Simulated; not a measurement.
Start from `C#C[SiH](OC)OC` and change one atom or group to get `C#C[SiH](Cl)OC`.

PBE0-D4/def2-TZVP geometries, multiplicity 1. Each molecule was computed in one conformer, which needn't be the lowest.

```csv
property,`C#C[SiH](OC)OC`
HOMO energy (B3LYP/def2-TZVPP) / eV,-8.04
size of the dipole moment (ωB97M-V/def2-TZVPP) / D,2.02
LUMO energy (PBE0/def2-TZVPP) / eV,-0.19
LUMO energy (B3LYP/def2-TZVPP) / eV,-0.39
LUMO energy (PBE/def2-TZVPP) / eV,-1.15
HOMO–LUMO gap (PBE0/def2-TZVPP) / eV,8.11
```

Q: What does the change do to each property? (Estimate.)

A: the program gave:
| property | `C#C[SiH](Cl)OC` | shift |
| --- | --- | --- |
| HOMO energy (B3LYP/def2-TZVPP) / eV | -8.22 | -0.18 |
| size of the dipole moment (ωB97M-V/def2-TZVPP) / D | 2.02 | 0.00 |
| LUMO energy (PBE0/def2-TZVPP) / eV | -0.52 | -0.33 |
| LUMO energy (B3LYP/def2-TZVPP) / eV | -0.71 | -0.32 |
| LUMO energy (PBE/def2-TZVPP) / eV | -1.46 | -0.31 |
| HOMO–LUMO gap (PBE0/def2-TZVPP) / eV | 7.96 | -0.15 |

With PBE0 the HOMO falls by 0.19 eV and the LUMO falls by 0.33 eV, so the gap narrows by about 0.14 eV. PBE moves the HOMO by -0.32 eV and ωB97M-V by -0.15 eV. Dipoles are sizes alone; their direction can turn.

B3LYP here is the variant with VWN-RPA as its local correlation; programs differ in this.

Positive LUMOs are unbound, so they and the gaps depend on the basis.

Wall times of runs on species here (11 to 15 atoms): PBE0-D4/def2-TZVPP single point (2 runs), 3.6 to 14 s each on one NVIDIA H100 GPU, with 2 threads; PBE0-D4/def2-TZVP vibrational analysis, 2.8 min on 4 threads. The processor was AMD EPYC 7R13 (where recorded). Some hosts and some GPUs were shared, and the program was a development build.
